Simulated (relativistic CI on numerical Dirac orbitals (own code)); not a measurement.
Electric-dipole transitions in Th XXV

Method of calculation: Dirac-Coulomb-Breit CI, orbitals from a KLI potential per configuration, QED by a radiative potential, unscaled Slater integrals (own radial code, finite nucleus).

CI space (outside the closed core [Kr] 4d10): 4f14 5s2 5p4, 4f14 5s 5p5, 4f14 5s2 5p3 5d, 4f14 5p6, 4f14 5s 5p4 5d, 4f14 5s2 5p3 5f, 4f13 5s2 5p5, 4f14 5s 5p4 5f, 4f14 5s2 5p3 5g, 4f14 5p5 5d, 4f14 5s2 5p3 6s. Double excitations out of closed p, d and f shells are left out; levels of such configurations are missing from the list, as are those of other unlisted configurations, and high levels can miss mixing partners.

| λ vac (Å) | Lower | Upper | A (s⁻¹) | log gf | S velocity/length |
| --- | --- | --- | --- | --- | --- |
| 75.597 | 4f14 5s2 5p4 3P_2 [1] | 4f14 5s2 5p3 5d 3P°_1 [30] | 1.38e+12 | 0.55 | 0.80 |
| 75.600 | 4f14 5s2 5p4 3P_1 [3] | 4f14 5s2 5p3 5d 3D°_2 [54] | 4.95e+11 | 0.33 | 0.85 |
| 75.840 | 4f14 5s2 5p4 3P_2 [1] | 4f14 5s2 5p3 5d 3P°_2 [28] | 1.42e+12 | 0.79 | 0.82 |
| 75.916 | 4f14 5s2 5p4 3P_2 [1] | 4f14 5s2 5p3 5d 3D°_3 [27] | 1.35e+12 | 0.91 | 0.84 |
| 76.383 | 4f14 5s2 5p4 3P_1 [3] | 4f14 5s2 5p3 5d 3P°_1 [49] | 8.99e+11 | 0.37 | 0.82 |
| 76.397 | 4f14 5s2 5p4 1S_0 [2] | 4f14 5s2 5p3 5d 3D°_1 [31] | 1.34e+12 | 0.55 | 0.83 |
| 76.894 | 4f14 5s2 5p4 1D_2 [4] | 4f14 5s2 5p3 5d 3D°_2 [54] | 4.92e+11 | 0.34 | 0.78 |
| 76.986 | 4f14 5s2 5p4 1D_2 [4] | 4f14 5s2 5p3 5d 1F°_3 [53] | 1.19e+12 | 0.87 | 0.85 |
| 89.226 | 4f14 5s2 5p3 5d 3F°_2 [5] | 4f14 5s 5p4 5d 3D_3 [77] | 4.55e+11 | 0.58 | 0.86 |
| 90.629 | 4f14 5s2 5p3 5d 3F°_3 [8] | 4f14 5s 5p4 5d 3D_3 [77] | 5.47e+11 | 0.67 | 0.91 |
| 93.068 | 4f14 5s2 5p3 5d 3F°_4 [9] | 4f14 5s 5p4 5d 3F_4 [83] | 5.08e+11 | 0.77 | 0.93 |
| 93.540 | 4f14 5s2 5p3 5d 3G°_4 [20] | 4f14 5s2 5p3 5f 1H_5 [116] | 5.02e+11 | 0.86 | 1.05 |
| 94.122 | 4f14 5s2 5p3 5d 3F°_3 [8] | 4f14 5s 5p4 5d 3F_4 [69] | 4.10e+11 | 0.69 | 0.97 |
| 95.804 | 4f14 5s2 5p4 1D_2 [4] | 4f14 5s 5p5 3P°_1 [39] | 8.25e+11 | 0.53 | 0.88 |
| 96.198 | 4f14 5s2 5p3 5d 3D°_3 [11] | 4f14 5s 5p4 5d 3D_3 [86] | 4.19e+11 | 0.61 | 0.91 |
| 96.278 | 4f14 5s2 5p3 5d 3F°_4 [26] | 4f14 5s2 5p3 5f 3G_5 [129] | 4.91e+11 | 0.88 | 0.90 |
| 96.339 | 4f14 5s2 5p3 5d 3D°_3 [22] | 4f14 5s2 5p3 5f 3F_4 [120] | 5.82e+11 | 0.86 | 0.85 |
| 97.837 | 4f14 5s2 5p3 5d 3F°_4 [9] | 4f14 5s2 5p3 5f 3G_5 [73] | 6.85e+11 | 1.03 | 0.96 |
| 98.770 | 4f14 5s2 5p3 5d 5D°_4 [23] | 4f14 5s2 5p3 5f 5F_5 [111] | 5.99e+11 | 0.98 | 0.94 |
| 99.634 | 4f14 5s2 5p3 5d 3G°_5 [29] | 4f14 5s2 5p3 5f 3H_6 [122] | 5.19e+11 | 1.00 | 1.05 |
| 99.982 | 4f14 5s2 5p3 5d 3D°_3 [11] | 4f14 5s 5p4 5d 3F_4 [83] | 4.30e+11 | 0.76 | 1.02 |
| 100.39 | 4f14 5s2 5p4 3P_1 [3] | 4f14 5s2 5p3 5d 1D°_2 [37] | 5.56e+11 | 0.62 | 0.78 |
| 100.93 | 4f14 5s2 5p4 3P_0 [12] | 4f14 5s2 5p3 5d 3D°_1 [82] | 1.02e+12 | 0.67 | 0.75 |
| 101.16 | 4f14 5s2 5p4 3P_2 [1] | 4f14 5s 5p5 3P°_2 [14] | 2.82e+11 | 0.33 | 0.94 |
| 101.68 | 4f14 5s 5p5 3P°_2 [14] | 4f14 5s 5p4 5d 3D_3 [86] | 5.18e+11 | 0.75 | 0.77 |
| 102.68 | 4f14 5s2 5p4 1D_2 [4] | 4f14 5s2 5p3 5d 1D°_2 [37] | 4.01e+11 | 0.50 | 0.70 |
| 103.01 | 4f14 5s 5p5 1P°_1 [15] | 4f14 5s 5p4 5d 3F_2 [87] | 5.50e+11 | 0.64 | 0.77 |
| 103.62 | 4f14 5s2 5p4 3P_1 [3] | 4f14 5s2 5p3 5d 1P°_1 [35] | 4.58e+11 | 0.34 | 0.74 |
| 104.72 | 4f14 5s2 5p4 1D_2 [4] | 4f14 5s2 5p3 5d 1F°_3 [36] | 5.25e+11 | 0.78 | 0.80 |
| 107.25 | 4f14 5s2 5p4 3P_2 [1] | 4f14 5s2 5p3 5d 3D°_3 [11] | 3.88e+11 | 0.67 | 0.81 |

Terms are leading LS components. Brackets give the number of a level in order of energy, since labels repeat. The list gives strong lines, with weight on those to low levels, among the lowest 200 of 278 levels, so that lines to higher ones, which can be the strongest, are missing. Levels whose partners in the same complex of configurations lie outside the list can be far off, and so can their lines. Rates are taken at the computed energies, electric ones in the length gauge. A velocity-to-length ratio far from 1 marks an uncertain rate.

At this charge energies of transitions that change n are usually good to better than 1 %, and those within a shell (Δn = 0) to a few per cent.

LS names give the leading component of a level, which can be under half, so a name can repeat, a term be missing and a line seem to break the LS rules.

Cost: the calculation behind this took 1.6 s of wall time on one thread of Arm Neoverse N1. The host was shared with other jobs.
